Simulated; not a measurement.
CdMe(SeMe) (C2H6CdSe). The state is a singlet with charge 0. Geometry PBE-D4/def2-SVP; atoms count from 1.

```xyz
10

Cd   -0.265   -0.309    0.892
C    -0.560   -2.399    1.141
H     0.389   -2.941    0.960
H    -1.326   -2.762    0.428
H    -0.903   -2.609    2.173
Se    0.073    2.144    0.632
C     0.575    2.189   -1.289
H     1.501    1.617   -1.480
H     0.759    3.254   -1.527
H    -0.244    1.817   -1.930
```

In the def2 sets Cd takes a core potential; there is no spin–orbit coupling.

Q: Estimate the Mulliken populations from the PBE0/def2-TZVP orbitals of the program.

A: 
| atom | charge (e) | d electrons |
| --- | --- | --- |
| Cd1 | 0.58 | 9.96 |
| C2 | -0.70 | – |
| H3 | 0.14 | – |
| H4 | 0.14 | – |
| H5 | 0.14 | – |
| Se6 | -0.31 | – |
| C7 | -0.43 | – |
| H8 | 0.15 | – |
| H9 | 0.15 | – |
| H10 | 0.15 | – |
Mulliken values depend strongly on the basis.

Q: And the Mayer bond orders between heavy atoms (over 0.3)?

A: Cd1–C2 0.83 (2.13 Å); Cd1–Se6 0.94 (2.49 Å); Se6–C7 1.01 (1.99 Å).
